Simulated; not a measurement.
Results of a calculation; reference values are marked as such.
Ir I, configuration [Xe] 4f14 5d7 6s2.

Code: a radial shooting solver on a logarithmic mesh with Libxc functionals. Model: scalar-relativistic Kohn-Sham, SOGGA, spin-polarised, spherical densities, finite nucleus; open shells are filled with parallel spins first (spin-orbit coupling, left out, can overturn this in heavy ions); Fermi nuclear charge, rms radius 5.4032 fm.

Energy parts (hartree):
| part | energy |
|---|---|
| total | -17818.5104 |
| kinetic | 19799.8297 |
| electron-nucleus | -44213.7187 |
| Hartree | 6935.7887 |
| exchange-correlation | -340.4100 |

Orbitals (lengths in bohr, moments of r in powers of bohr; r(90%) holds 90 % of the orbital's charge):
\begin{tabular}{lrrr}
orbital & occ. & eigenvalue (hartree) & r(90%) \\ \hline
1s up & 1 & -2795.617 & 0.0318 \\
1s down & 1 & -2795.617 & 0.0318 \\
2s up & 1 & -489.0896 & 0.114 \\
2s down & 1 & -489.0831 & 0.114 \\
2p up & 3 & -425.0837 & 0.108 \\
2p down & 3 & -425.0784 & 0.108 \\
3s up & 1 & -114.3818 & 0.279 \\
3s down & 1 & -114.3792 & 0.279 \\
3p up & 3 & -95.65656 & 0.286 \\
3p down & 3 & -95.65366 & 0.286 \\
3d up & 5 & -74.99723 & 0.269 \\
3d down & 5 & -74.99248 & 0.269 \\
4s up & 1 & -24.38535 & 0.607 \\
4s down & 1 & -24.37895 & 0.607 \\
4p up & 3 & -18.24057 & 0.654 \\
4p down & 3 & -18.23444 & 0.654 \\
4d up & 5 & -10.68374 & 0.715 \\
4d down & 5 & -10.67651 & 0.715 \\
4f up & 7 & -2.28434 & 0.871 \\
4f down & 7 & -2.27281 & 0.867 \\
5s up & 1 & -3.61623 & 1.40 \\
5s down & 1 & -3.56681 & 1.40 \\
5p up & 3 & -2.03337 & 1.65 \\
5p down & 3 & -1.97150 & 1.65 \\
5d up & 5 & -0.28939 & 2.68 \\
5d down & 2 & -0.22236 & 2.80 \\
6s up & 1 & -0.24571 & 4.22 \\
6s down & 1 & -0.21061 & 4.45 \\
\end{tabular}

The highest occupied level is 6s down at -5.731 eV. For comparison, the ionisation energy in NIST's Atomic Spectra Database is 8.967 eV (measured). In exact Kohn-Sham theory the highest level is minus the ionisation energy, but local and semilocal functionals leave it too shallow, through self-interaction and a potential that decays too fast; potentials with the right tail come closer. The density falls to 0.001 e/bohr^3 at r = 4.51 bohr. The electron density at the nucleus is 1.945e+06 e/bohr^3 (large components only). The spin density at the nucleus is 0.66 e/bohr^3 (1s -0.13, 2s -1.35, 3s 0.02, 4s 1.36, 5s -14.25, 6s 15.00). Summed over all electrons, <r^2> = 65.09 bohr^2, which gives a Langevin (diamagnetic) susceptibility term of -51.6 x 10^-6 cm^3/mol. Spin moment in Bohr magnetons: 3.

Run time: the calculation behind this took 0.39 s of wall time on one thread (processor not recorded).
